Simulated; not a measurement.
The numbers below are computed, except where a source is named.
The lawrencium ion Lr91+, configuration [Ne] 3s2. Level of theory: scalar-relativistic Kohn-Sham, SCAN, spin-polarised, spherical densities, finite nucleus; meta-GGA in the generalised Kohn-Sham scheme; Fermi nuclear charge, rms radius 5.95 fm (estimated from 0.836 A^(1/3) + 0.57 fm) (a radial shooting solver on a logarithmic mesh with Libxc functionals).

Radial electron density D(r) = 4 pi r^2 rho(r):

```
   r/bohr * D(r) (the largest magnitude, 176, reaches the edge; | marks zero)
  0.00092 |           *
 0.001021 |            *
 0.001133 |              *
 0.001267 |                *
 0.001406 |                  *
  0.00156 |                    *
 0.001731 |                      *
 0.001921 |                        *
 0.002131 |                           *
 0.002384 |                             *
 0.002645 |                                *
 0.002935 |                                  *
 0.003256 |                                     *
 0.003613 |                                       *
 0.004009 |                                          *
 0.004485 |                                            *
 0.004976 |                                             *
 0.005521 |                                              *
 0.006127 |                                               *
 0.006798 |                                               *
 0.007604 |                                              *
 0.008437 |                                             *
 0.009362 |                                           *
  0.01039 |                                          *
  0.01153 |                                        *
  0.01279 |                                      *
  0.01431 |                                     *
  0.01587 |                                    *
  0.01761 |                                     *
  0.01954 |                                      *
  0.02169 |                                         *
  0.02406 |                                             *
  0.02691 |                                                 *
  0.02986 |                                                    *
  0.03314 |                                                      *
  0.03677 |                                                      *
   0.0408 |                                                    *
  0.04563 |                                               *
  0.05063 |                                         *
  0.05618 |                                  *
  0.06234 |                          *
  0.06917 |                    *
  0.07676 |               *
  0.08585 |            *
  0.09526 |          *
   0.1057 |        *
   0.1173 |       *
   0.1301 |     *
   0.1444 |    *
   0.1615 |  *
   0.1792 | *
   0.1989 |*
   0.2207 *
   0.2448 *
   0.2717 *
   0.3039 *
   0.3372 *
   0.3741 *
```

D(r) has 2 maxima, at r = 0.00643, 0.0353 bohr, and minima at 0.0157 bohr, inside which lie 1.91 electrons.

The run behind this took 0.66 s of wall time on one thread (processor not recorded).
